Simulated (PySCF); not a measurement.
F₄V, charge +1, singlet, geometry from GFN2-xTB (such geometries of metal compounds can be far from the true shape) (the multiplicity is a formal guess).

The PySCF input:
```python
from pyscf import gto, scf, dft
import numpy

mol = gto.Mole()
mol.atom = '''
    V    -0.00000000   -0.00000000   -0.00000000
    F     1.05787016    0.73619422   -0.92212232
    F     0.75522470   -0.97142821    0.99867095
    F    -0.99429019   -0.84029363   -0.90370040
    F    -0.81880467    1.07552761    0.82715177
'''
mol.basis = 'aug-cc-pvdz'
mol.charge = 1
mol.verbose = 4
mol.build()
print('smallest overlap eigenvalue', numpy.linalg.eigvalsh(mol.intor('int1e_ovlp'))[0])

mf = dft.RKS(mol)
mf.xc = 'b3lyp'
mf = mf.density_fit(auxbasis='def2-universal-jkfit')
mf.kernel()
mf.analyze()
```

Problem. What is the computed number of basis functions (PySCF with DF-B3LYP/aug-cc-pVDZ)?

Solution. 151

Problem. What HOMO-LUMO gap does DF-B3LYP/aug-cc-pVDZ give?

Solution. 8.13 eV

Problem. What HOMO energy does DF-B3LYP/aug-cc-pVDZ give?

Solution. -20.21 eV

Problem. Predict the total energy from DF-B3LYP/aug-cc-pVDZ.

Solution. -1343.271364 Ha

Problem. What nuclear repulsion energy does DF-B3LYP/aug-cc-pVDZ give?

Solution. 375.8668 Eh
